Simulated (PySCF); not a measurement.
Ga(SMe2)H3, C2H9GaS.
SMILES: `[H][Ga]([H])([H])<-[S](C)C`

Method: TDDFT PBE0/def2-SVPD, vertical, gas phase, core orbitals frozen in the response in PySCF 2.14.0, density-fitted response routines. Geometry: PBE0-D3(BJ)/def2-SVP; no solvent, vibrations or thermal averaging. Relativistic effects, spin–orbit coupling among them, are left out although an element past zinc is present.

Orbital energies (eV): HOMO-3 -9.87, HOMO-2 -7.86, HOMO-1 -7.70, HOMO -7.61, LUMO 0.03, LUMO+1 0.10, LUMO+2 0.48.

Computed singlets:

```json
{"state": "S1", "E (eV)": "6.37", "f": "0.0028"}
{"state": "S2", "E (eV)": "6.44", "f": "0.0050"}
{"state": "S3", "E (eV)": "6.55", "f": "0.0003"}
{"state": "S4", "E (eV)": "6.72", "f": "0.0025"}
{"state": "S5", "E (eV)": "6.73", "f": "0.030"}
{"state": "S6", "E (eV)": "6.88", "f": "0.083"}
{"state": "S7", "E (eV)": "7.08", "f": "0.085"}
{"state": "S8", "E (eV)": "7.19", "f": "0.112"}
{"state": "S9", "E (eV)": "7.29", "f": "0.021"}
{"state": "S10", "E (eV)": "7.34", "f": "0.0007"}
{"state": "S11", "E (eV)": "7.42", "f": "0.056"}
{"state": "S12", "E (eV)": "7.58", "f": "0.291"}
{"state": "S13", "E (eV)": "7.79", "f": "0.079"}
{"state": "S14", "E (eV)": "7.89", "f": "0.011"}
{"state": "S15", "E (eV)": "7.94", "f": "0.013"}
```

Task: Assign a leading configuration to S1, S2, S3, S4, S5, S6, S7 and S8 and set E beside the orbital difference Δε.

Result: 

```csv
state,leading configuration,weight,Δε (eV),E (eV),E − Δε (eV),f,other configurations
S1,HOMO-2→LUMO+1,0.79,7.96,6.37,-1.59,0.0028,H→L+1 (13%)
S2,HOMO→LUMO,0.86,7.65,6.44,-1.21,0.0050,H→L+2 (9%)
S3,HOMO-1→LUMO,0.76,7.74,6.55,-1.19,0.0003,"H-1→L+2 (10%), H→L+1 (10%)"
S4,HOMO→LUMO+1,0.75,7.71,6.72,-0.99,0.0025,H-2→L+1 (16%)
S5,HOMO-2→LUMO,0.73,7.89,6.73,-1.16,0.030,H-1→L+1 (23%)
S6,HOMO-1→LUMO+1,0.70,7.80,6.88,-0.92,0.083,H-2→L (22%)
S7,HOMO→LUMO+2,0.82,8.09,7.08,-1.01,0.085,–
S8,HOMO-1→LUMO+2,0.66,8.18,7.19,-0.99,0.112,H-1→L+3 (25%)
```

E − Δε runs from -1.59 to -0.92 eV. By orbital difference alone the order would be S2, S4, S3, S6, S5, S1, S7, S8.

H and L stand for HOMO and LUMO. The other states: S9 7.29 eV, f 0.021, H→L+3 (37%), H-2→L+2 (33%), H-2→L+3 (22%); S10 7.34 eV, f 0.0007, H-1→L+3 (72%), H-1→L+2 (20%); S11 7.42 eV, f 0.056, H-2→L+3 (46%), H→L+3 (42%); S12 7.58 eV, f 0.291, H-2→L+2 (55%), H-2→L+3 (28%), H→L+3 (9%); S13 7.79 eV, f 0.079, H→L+4 (74%), H-2→L+4 (16%); S14 7.89 eV, f 0.011, H-2→L+4 (76%), H→L+4 (17%); S15 7.94 eV, f 0.013, H-1→L+4 (87%).

Task: Which computed triplets share their leading configuration (75% or more) with a singlet, and how far apart are the partners?

Result: 

```tsv
configuration	triplet	E(T) (eV)	singlet	E(S) (eV)	E(S) − E(T) (eV)
HOMO-2→LUMO+1	T1	5.87	S1	6.37	+0.50
HOMO→LUMO	T2	6.01	S2	6.44	+0.43
```

The 4 triplets are Tamm–Dancoff values, the singlets full response.

Summed over the main configurations (up to three a state, each over 8%) of all 15 singlets, the electron leaves HOMO-2 with weight 4.66, HOMO with weight 4.53 and HOMO-1 with weight 4.49.


Timing: the TDDFT PBE0/def2-SVPD run behind this (13 atoms in its input) took 77 s (wall time) on one thread of Intel Xeon at 2.5 GHz, with a peak memory of 0.81 GiB. The host was shared with other jobs.
